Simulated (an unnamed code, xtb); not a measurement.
**C5H5NOSi: 7 structures ranked**

7 gas-phase structures of C5H5NOSi, from a drawn sample of its isomers (lower ones may exist). Each was relaxed with GFN2-xTB:

A. `N#C[SiH2]c1ccco1`, a singlet
B. `N#Cc1ccc([SiH3])o1`, a singlet
C. `C#C/C(=C\C#N)O[SiH3]`, a singlet
D. `N#Cc1coc([SiH3])c1`, a singlet
E. `N#CC1=CO[SiH2]C=C1`, a singlet
F. `N#Cc1ccoc1[SiH3]`, a singlet
G. `N#C[Si@@H]1C=CC=CO1`, a singlet

Problem. Make a reasoned guess at their ranking by r2SCAN-D4/def2-SVP single-point energy.

Solution. Calculated order at r2SCAN-D4/def2-SVP: G (0.0), E (31.5), A (84.1), D (111.8), F (112.8), B (116.4), C (244.8) kJ/mol. Less than 1 kcal/mol parts D and F; F and B, so the order within those pairs means little.

Energies above the lowest of each column, in kJ/mol; the last columns are at B3LYP/def2-SVP geometries and were run for some of them only (a dash: not run or not comparable):

```json
{"structure": "G", "GFN2-xTB": "60.0", "HF/STO-3G": "0.0", "r2SCAN-D4/def2-SVP": "0.0", "B3LYP/def2-SVP": "0.0", "CCSD(T)/def2-SVP + ΔMP2/def2-TZVPP": "0.0"}
{"structure": "E", "GFN2-xTB": "0.0", "HF/STO-3G": "49.5", "r2SCAN-D4/def2-SVP": "31.5", "B3LYP/def2-SVP": "29.9", "CCSD(T)/def2-SVP + ΔMP2/def2-TZVPP": "45.9"}
{"structure": "A", "GFN2-xTB": "109.2", "HF/STO-3G": "4.2", "r2SCAN-D4/def2-SVP": "84.1", "B3LYP/def2-SVP": "89.8", "CCSD(T)/def2-SVP + ΔMP2/def2-TZVPP": "106.4"}
{"structure": "D", "GFN2-xTB": "63.3", "HF/STO-3G": "49.5", "r2SCAN-D4/def2-SVP": "111.8", "B3LYP/def2-SVP": "–", "CCSD(T)/def2-SVP + ΔMP2/def2-TZVPP": "–"}
{"structure": "F", "GFN2-xTB": "59.9", "HF/STO-3G": "48.1", "r2SCAN-D4/def2-SVP": "112.8", "B3LYP/def2-SVP": "–", "CCSD(T)/def2-SVP + ΔMP2/def2-TZVPP": "–"}
{"structure": "B", "GFN2-xTB": "67.1", "HF/STO-3G": "55.9", "r2SCAN-D4/def2-SVP": "116.4", "B3LYP/def2-SVP": "–", "CCSD(T)/def2-SVP + ΔMP2/def2-TZVPP": "–"}
{"structure": "C", "GFN2-xTB": "118.8", "HF/STO-3G": "313.1", "r2SCAN-D4/def2-SVP": "244.8", "B3LYP/def2-SVP": "–", "CCSD(T)/def2-SVP + ΔMP2/def2-TZVPP": "–"}
```

CCSD(T)/def2-SVP + ΔMP2/def2-TZVPP puts G lowest of those it was run on; GFN2-xTB picks E. Flexible structures stand in one conformer each, not always the lowest. Frequencies (GFN2-xTB) were run for A, E, G alone. The ΔMP2 step shifts differences by up to 17.0 kJ/mol, which makes them less sure. ΔMP2 is the change of the MP2 energy from the smaller to the larger basis.

Over these structures GFN2-xTB departs from r2SCAN-D4/def2-SVP by 42.7 kJ/mol on average once a common shift is removed. The r2SCAN-D4/def2-SVP energy: about 1.6 s on a shared host (unnamed code).

Hardware for the timed runs behind this: 4 threads of Arm Neoverse V2. The machines were shared, and the unnamed code was a development build.
